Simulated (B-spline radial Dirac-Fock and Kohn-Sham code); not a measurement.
## Widths and yields of inner-shell holes in Fm⁶⁺

System: Fm⁶⁺, configuration 1s2 2s2 2p6 3s2 3p6 3d10 4s2 4p6 4d10 4f14 5s2 5p6 5d10 5f8 6s2 6p6.

Level of theory: independent-particle rates on relativistic LDA orbitals of the hole state (multipoles up to L = 3, Coulomb Auger matrix elements, transition energies from Dirac-Fock); a radial finite-basis atomic code.

Partial widths are in eV. Coster-Kronig decay leaves a hole in the same principal shell; its rates are the weakest part of the model, often 1.5 to 2.5 times too large and more for N holes. Holes without an open Auger channel, or with an unreliable SCF state, are not listed.

| hole | radiative | Auger | Coster-Kronig | total | fluorescence yield | lifetime (fs) |
| --- | --- | --- | --- | --- | --- | --- |
| K | 127 | 2.42 | 0 | 129 | 0.981 | 0.00510 |
| L1 | 3.80 | 2.37 | 11.3 | 17.5 | 0.217 | 0.0376 |
| L2 | 6.43 | 3.17 | 2.67 | 12.3 | 0.524 | 0.0536 |
| L3 | 5.28 | 5.06 | 0 | 10.3 | 0.511 | 0.0637 |
| M1 | 0.198 | 1.86 | 18.1 | 20.1 | 0.00983 | 0.0327 |
| M2 | 0.206 | 1.96 | 13.8 | 15.9 | 0.0129 | 0.0414 |
| M3 | 0.233 | 2.93 | 8.85 | 12.0 | 0.0194 | 0.0548 |
| M4 | 0.316 | 4.03 | 0.186 | 4.54 | 0.0696 | 0.145 |
| M5 | 0.288 | 4.36 | 0 | 4.65 | 0.0621 | 0.142 |
| N1 | 0.0138 | 0.603 | 11.0 | 11.6 | 0.00118 | 0.0565 |
| N2 | 0.0161 | 0.651 | 9.06 | 9.73 | 0.00166 | 0.0677 |
| N3 | 0.0110 | 0.759 | 7.41 | 8.18 | 0.00134 | 0.0805 |
| N4 | 0.00739 | 0.886 | 4.46 | 5.35 | 0.00138 | 0.123 |
| N5 | 0.00568 | 1.00 | 4.96 | 5.97 | 0.000952 | 0.110 |
| N6 | 0.000271 | 0.631 | 0 | 0.632 | ? | ? |
| N7 | 0.000240 | 0.694 | 0 | 0.694 | 0.000346 | 0.948 |

Question: What are the fluorescence yield and the lifetime of the N6 hole?

Answer: The yield is the radiative width over the total, 0.000429, and the lifetime is ħ/Γ = 1.04 fs.

Values without a named source are computed, but for edge energies of neutral atoms, which are taken from tables.
